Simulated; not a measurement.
Na, doublet.

Here is a job for the program.
Input:
```yaml
crystal:
  periodic: [false, false, false]
  atoms:
    - {symbol: Na, position_ang: [0.00000000, 0.00000000, 0.00000000]}
basis:
  gaussian:
    orbitals: cc-pVDZ
hamiltonian:
  xc: hf
magnetization: {spin_polarized: true, initial_magnetization: 1}
```

**Question.** What does this run give for the <S^2>, number of basis functions, total energy?

**Answer.** 
```yaml
"<S^2>": 0.750
number_of_basis_functions: 18
total_energy: -161.853056 Ha
```
